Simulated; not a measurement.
The numbers below are computed, except where a source is named.
Polarisability of neutral seaborgium, [Rn] 5f14 6d4 7s2, at imaginary frequency. Code: a radial shooting solver on a logarithmic mesh with Libxc functionals. Model: scalar-relativistic Kohn-Sham, LB94 model potential, spin-polarised, spherical densities, finite nucleus; open shells are filled with parallel spins first (spin-orbit coupling, left out, can overturn this in heavy ions); Fermi nuclear charge, rms radius 5.97 fm (estimated from 0.836 A^(1/3) + 0.57 fm). Response by self-consistent Sternheimer equations with the Hartree and adiabatic LDA kernel, the relativistic mass of each level held fixed and spin-orbit coupling left out.

w (hartree),alpha1(iw) (bohr^3)
0.00266,50.82
0.0143,50.65
0.0360,49.73
0.0697,47.13
0.118,42.16
0.186,35.08
0.280,27.05
0.413,19.44
0.605,13.16
0.892,8.470
1.35,5.172
2.12,2.937
3.59,1.474
6.94,0.5780
17.5,0.1307

Static values: alpha1 = 50.82 bohr^3 (7.531 angstrom^3; uncoupled 103.4). C6 = 624.9, triple-dipole C9 = 21560 atomic units. One-pole (London) frequency 4 C6 / (3 alpha1^2) = 0.323 hartree, against 0.315 for minus the highest occupied eigenvalue. Recommended static value: 40 bohr^3 (Schwerdtfeger and Nagle, 2023 table).

Cost: the calculation behind this took 2.8 s of wall time on one thread (processor not recorded).
